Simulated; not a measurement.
Cr, configuration [Ar] 3d4.5 4s1.5 (fractional occupations, a model configuration). Method: scalar-relativistic Kohn-Sham, PBE, spin-unpolarised, spherical densities, point nucleus; computed with a radial shooting solver on a logarithmic mesh with Libxc functionals.

Normalised radial functions P(r) = r R(r), r in bohr:

r,3s,3d
0.008142,0.1779,0.0001
0.009403,0.1985,0.0001
0.01077,0.2190,0.0001
0.01234,0.2403,0.0002
0.01414,0.2620,0.0003
0.0162,0.2834,0.0004
0.01856,0.3038,0.0005
0.02127,0.3221,0.0008
0.02436,0.3369,0.0012
0.02791,0.3468,0.0017
0.03198,0.3497,0.0025
0.03664,0.3436,0.0036
0.04198,0.3262,0.0052
0.04809,0.2951,0.0075
0.0551,0.2483,0.0108
0.06312,0.1840,0.0152
0.07232,0.1018,0.0215
0.08285,0.0023,0.0300
0.09492,-0.1115,0.0415
0.1088,-0.2345,0.0568
0.1246,-0.3585,0.0769
0.1427,-0.4724,0.1030
0.1649,-0.5668,0.1382
0.1889,-0.6157,0.1797
0.2164,-0.6106,0.2299
0.2479,-0.5403,0.2890
0.284,-0.3995,0.3566
0.3254,-0.1916,0.4311
0.3728,0.0697,0.5100
0.4271,0.3602,0.5896
0.4894,0.6484,0.6655
0.5606,0.8993,0.7329
0.6423,1.0806,0.7856
0.7359,1.1696,0.8183
0.8431,1.1595,0.8278
0.9659,1.0611,0.8135
1.107,0.8992,0.7774
1.268,0.7060,0.7233
1.453,0.5125,0.6561
1.664,0.3427,0.5811
1.907,0.2100,0.5030
2.184,0.1170,0.4259
2.503,0.0587,0.3525
2.89,0.0249,0.2808
3.311,0.0097,0.2197
3.794,0.0032,0.1659
4.346,0.0009,0.1202
4.979,0.0002,0.0832
5.705,0.0000,0.0547
6.536,0.0000,0.0339
7.488,0.0000,0.0196
8.579,0.0000,0.0104
9.829,0.0000,0.0050
11.26,0.0000,0.0022

3s: eigenvalue -75.766 eV, 2 radial nodes at r = 0.0831, 0.360 bohr, <r> = 0.900 bohr, 90 % of the charge inside 1.35 bohr. 3d: eigenvalue -4.269 eV, 0 radial nodes, <r> = 1.41 bohr, 90 % of the charge inside 2.56 bohr.

Cost: the calculation behind this took 0.12 s on one thread (processor not recorded).
